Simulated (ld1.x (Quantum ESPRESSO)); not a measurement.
## Plane-wave convergence, RRKJ potential for copper (Cu)

```json
{"Element": "Cu (Z = 29)", "Generator": "ld1.x (Quantum ESPRESSO) 7.5", "Type": "norm-conserving RRKJ (Kleinman–Bylander form)", "Functional": "PBE", "Relativity": "scalar-relativistic", "Frozen core": "[Ne]", "Valence charge": "19", "Reference configuration": "3s2 3p6 3d10 4s1 4p0", "Partial waves": "3p (bound): rc 0.85 bohr; 3d (bound): rc 1.55 bohr; 4f channel at -0.15 Ry: rc 1.60 bohr; 3s (bound): rc 0.80 bohr", "Local potential": "the s channel", "Core correction": "none"}
```

Occupied shells without a wave of their own: 4s. They enter only through the test configuration that unscreens the potential.

The pseudo-atom Hamiltonian at the reference potential is diagonalised in spherical Bessel functions j_l(qr) that vanish at 20 bohr, with q² up to the cutoff. All-electron valence levels (Ry): 3p -5.3024, 4p -0.0512, 3d -0.3703, 3s -8.4305, 4s -0.3388.

Problem. How do the lowest levels (Ry) of each channel move with the cutoff, and are there ghosts?

Solution.

```json
{"cutoff (Ry)": "8", "p #1": "-1.1672", "p #2": "0.0047", "d #1": "0.0630", "d #2": "0.1517", "f #1": "0.1122", "f #2": "0.2399", "s #1": "-6.5472", "s #2": "-0.2212", "s #3": "0.0204", "Σ f·Δε (mRy)": "33034.9"}
{"cutoff (Ry)": "25", "p #1": "-3.9828", "p #2": "-0.0309", "d #1": "0.0627", "d #2": "0.1496", "f #1": "0.1122", "f #2": "0.2398", "s #1": "-7.6237", "s #2": "-0.3078", "s #3": "0.0109", "Σ f·Δε (mRy)": "13898.9"}
{"cutoff (Ry)": "50", "p #1": "-5.1631", "p #2": "-0.0485", "d #1": "-0.2288", "d #2": "0.0646", "f #1": "0.1122", "f #2": "0.2398", "s #1": "-8.0155", "s #2": "-0.3215", "s #3": "0.0097", "Σ f·Δε (mRy)": "3105.3"}
{"cutoff (Ry)": "100", "p #1": "-5.2723", "p #2": "-0.0510", "d #1": "-0.3699", "d #2": "0.0641", "f #1": "0.1122", "f #2": "0.2398", "s #1": "-8.3944", "s #2": "-0.3433", "s #3": "0.0077", "Σ f·Δε (mRy)": "259.7"}
{"cutoff (Ry)": "180", "p #1": "-5.3008", "p #2": "-0.0514", "d #1": "-0.3703", "d #2": "0.0641", "f #1": "0.1122", "f #2": "0.2398", "s #1": "-8.4162", "s #2": "-0.3444", "s #3": "0.0076", "Σ f·Δε (mRy)": "39.3"}
{"cutoff (Ry)": "400", "p #1": "-5.3025", "p #2": "-0.0515", "d #1": "-0.3703", "d #2": "0.0641", "f #1": "0.1122", "f #2": "0.2398", "s #1": "-8.4305", "s #2": "-0.3452", "s #3": "0.0075", "Σ f·Δε (mRy)": "0.0"}
```

Result: no extra level below or beside the all-electron valence levels (p, d, f, s tested); 10 mRy is reached at 230 Ry and 1 mRy at over 300 Ry.

Its largest configuration-test error is -534 meV.

Time and hardware: the calculation behind this took 1.7 s of wall time on one thread (processor not recorded).
